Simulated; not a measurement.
Reactions of C3H7FSi, SMILES `C=C([SiH3])CF`.

Calculated with an electronic-structure code (gas phase, PBE0-D4/def2-TZVP geometries, no zero-point term in ΔE). CBS: MP2 limit from def2 TZ/QZ plus the TZ coupled-cluster correction, frozen cores. This one scheme is used for every species, atoms too. Double bonds are as drawn, so ΔE can hold a change between cis and trans. Functionals use def2-TZVPP. B3LYP here is the variant with VWN-RPA as its local correlation; programs differ in this. Open shells (•) are unrestricted, without spin–orbit coupling. Spin–orbit coupling would lower the free atoms: a little for C, F, Si. Scalar relativity is left out up to krypton. One conformer a species, not always the lowest.

| reaction | ωB97X-V (kJ/mol) | B3LYP-D4 (kJ/mol) |
| --- | --- | --- |
| `C=C([SiH3])CF` + `B/C=C/O` → `B/C=C/O[SiH3]` + `C=CCF` | -71 | -74 |
| `C=C([SiH3])CF` → `C=CCF` + `[SiH2]` | 244 | 230 |
| `C=C([SiH3])CF` → 3 C• + F• + 7 H• + Si• | 4517 | 4508 |
| `C=C([SiH3])CF` + H₂S → `C=C(S)CF` + SiH₄ | 34 | 33 |
| `C=C([SiH3])CF` + HCl → `C=C([SiH3])CCl` + H–F | -12 | -16 |
| `C=C([SiH3])CF` + H₂O → `C=C(O)[SiH3]` + `CF` | 43 | 40 |
| `C=C([SiH3])CF` + `SS` → `C=C([SiH3])SS` + `CF` | 2 | -6 |
| `C=C([SiH3])CF` → `C=C[SiH3]` + `[CH]F` | 384 | 377 |
| `C=C([SiH3])CF` + `O[CH2][ZnH]` → `[SiH3]O[CH2][ZnH]` + `C=CCF` | -97 | -98 |
| `C=C([SiH3])CF` + H₂ → `C=C(C)[SiH3]` + H–F | -94 | -96 |

(1) Give the CCSD(T)/CBS values in the same order. (Best estimate.)

Largest T1 diagnostic: 0.018, for `[CH]F`.

## Answers

(1) Computed: -73, 235, 4504, 36, -26, 53, -4, 377, -97, -108 kJ/mol.

Wall-clock times of runs on species here (2 to 12 atoms): PBE0-D4/def2-TZVPP single point (22 runs), 0.05 to 4.4 s each; B3LYP-D4/def2-TZVPP single point (22 runs), 0.1 to 7 s each; wB97X-V/def2-TZVPP single point (22 runs), 0.15 to 10 s each; PBE0-D4/def2-TZVP relaxation (22 runs), 0.15 to 52 s each. They ran on 2 to 4 threads of various AMD EPYC, Arm Neoverse and Intel Xeon processors (where recorded). Some hosts were shared with other jobs. The program was a development build.
